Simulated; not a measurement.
Reactions of CH8O2SSi2, SMILES `CO[SiH2]S[SiH2]O`.

Calculated with an electronic-structure code (gas phase, PBE0-D4/def2-TZVP geometries, no zero-point term in ΔE). CBS: MP2 limit from def2 TZ/QZ plus the TZ coupled-cluster correction, frozen cores. This one scheme is used for every species. DFT in def2-TZVPP. B3LYP here is the variant with VWN-RPA as its local correlation; programs differ in this. Each species was taken in one conformer, which may not be the lowest.

```tsv
reaction	CCSD(T)/CBS(def2) (kJ/mol)
`CO[SiH2]S[SiH2]O` + `COB(F)OC` → `CO[SiH2]S[SiH2]OC` + `COB(O)F`	16
`CO[SiH2]S[SiH2]O` + `F[SiH3]` → `O[SiH2]F` + `CO[SiH2]S[SiH3]`	-7
`CO[SiH2]S[SiH2]O` + `OCO` → `OCO[SiH2]O` + `CO[SiH2]S`	-21
`CO[SiH2]S[SiH2]O` + `FBCF` → `CO[SiH2]CF` + `O[SiH2]SBF`	?
`CO[SiH2]S[SiH2]O` + `N[Si](O)([SiH3])[SiH3]` → `O[SiH2]S[SiH2][SiH3]` + `CO[Si](N)(O)[SiH3]`	?
`CO[SiH2]S[SiH2]O` + `F[SiH2][SiH2]S` → `O[SiH2][SiH2]S` + `CO[SiH2]S[SiH2]F`	13
```

Q: Fill in the missing values. (Estimate.)

A: Computed: `CO[SiH2]S[SiH2]O` + `FBCF` → `CO[SiH2]CF` + `O[SiH2]SBF`: +22.2 kJ/mol; `CO[SiH2]S[SiH2]O` + `N[Si](O)([SiH3])[SiH3]` → `O[SiH2]S[SiH2][SiH3]` + `CO[Si](N)(O)[SiH3]`: -17.7 kJ/mol.

Largest T1 diagnostic: 0.013, for `O[SiH2]SBF`.

Wall-clock times of runs on species here: PBE0-D4/def2-TZVP vibrational analysis (9 runs), 7.5 s to 3.7 min each. They ran on 2 to 4 threads of various AMD EPYC and Arm Neoverse processors (where recorded), plus one NVIDIA H100 GPU for one of the runs. Some shared hosts and GPUs; development build.
